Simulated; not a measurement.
Tuning the range parameter of LC-ωPBE so that −HOMO meets the ionisation energy; basis def2-TZVP. System: the cluster SiC₃. The state is a singlet with charge 0. Geometry: PBE-D4/def2-TZVP. The ionised state is a doublet.

Geometry of the singlet:

```xyz
4

Si    0.0614    1.5697    0.1921
C     0.3613   -0.2071    0.6263
C    -0.3704   -0.0218   -0.6542
C    -0.0523   -1.3408   -0.1642
```

The structure comes from a short search, and lower isomers may exist.

```tsv
ω (1/bohr)	HOMO (eV)	LUMO (eV)	vertical IE (eV)	HOMO + IE (eV)
0.1	-7.06	-3.40	8.97	1.91
0.2	-8.21	-2.48	9.04	0.84
0.3	-9.01	-1.99	9.13	0.13
```

Q: Estimate the row for 0.15 bohr⁻¹.

A: 
| ω (1/bohr) | HOMO (eV) | LUMO (eV) | vertical IE (eV) | HOMO + IE (eV) |
| --- | --- | --- | --- | --- |
| 0.15 | -7.68 | -2.87 | 9.00 | 1.32 |

Q: Where does the tuning condition hold?

A: Not within the range that was run.

Cost: 8 timed runs behind this (inputs of 4 atoms) took 0.7 to 1.9 s of wall time each (median 1.2 s), on 4 threads of Arm Neoverse V2. The hosts were shared, and the program was a development build.
